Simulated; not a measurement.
No98+, configuration [He] 2s2. Method: scalar-relativistic Kohn-Sham, PBEsol, spin-polarised, spherical densities, finite nucleus; Fermi nuclear charge, rms radius 5.9 fm (estimated from 0.836 A^(1/3) + 0.57 fm); computed with a radial shooting solver on a logarithmic mesh with Libxc functionals.

Normalised radial functions P(r) = r R(r), r in bohr:

| r | 2s | 2p |
|---|---|---|
| 0.0004929 | 1.0860 | 0.0205 |
| 0.0005925 | 1.2165 | 0.0274 |
| 0.0007122 | 1.3580 | 0.0365 |
| 0.0008561 | 1.5102 | 0.0486 |
| 0.001029 | 1.6720 | 0.0648 |
| 0.001237 | 1.8415 | 0.0862 |
| 0.001487 | 2.0155 | 0.1147 |
| 0.001787 | 2.1891 | 0.1523 |
| 0.002148 | 2.3554 | 0.2021 |
| 0.002582 | 2.5049 | 0.2676 |
| 0.003104 | 2.6251 | 0.3533 |
| 0.003731 | 2.6998 | 0.4650 |
| 0.004485 | 2.7092 | 0.6092 |
| 0.00539 | 2.6296 | 0.7935 |
| 0.006479 | 2.4354 | 1.0261 |
| 0.007788 | 2.1000 | 1.3146 |
| 0.009362 | 1.6009 | 1.6649 |
| 0.01125 | 0.9243 | 2.0785 |
| 0.01353 | 0.0737 | 2.5490 |
| 0.01626 | -0.9214 | 3.0588 |
| 0.01954 | -1.9976 | 3.5742 |
| 0.02349 | -3.0537 | 4.0434 |
| 0.02824 | -3.9565 | 4.3982 |
| 0.03394 | -4.5612 | 4.5619 |
| 0.0408 | -4.7467 | 4.4669 |
| 0.04904 | -4.4614 | 4.0803 |
| 0.05895 | -3.7590 | 3.4275 |
| 0.07085 | -2.8018 | 2.6030 |
| 0.08517 | -1.8135 | 1.7510 |
| 0.1024 | -0.9952 | 1.0180 |
| 0.1231 | -0.4492 | 0.4964 |
| 0.1479 | -0.1607 | 0.1960 |

2s: eigenvalue -42015 eV, 1 radial node at r = 0.0137 bohr, <r> = 0.0472 bohr, 90 % of the charge inside 0.0739 bohr. 2p (empty): eigenvalue -36153 eV, 0 radial nodes, <r> = 0.0449 bohr, 90 % of the charge inside 0.0732 bohr.

The run behind this took 0.06 s on one thread (processor not recorded).
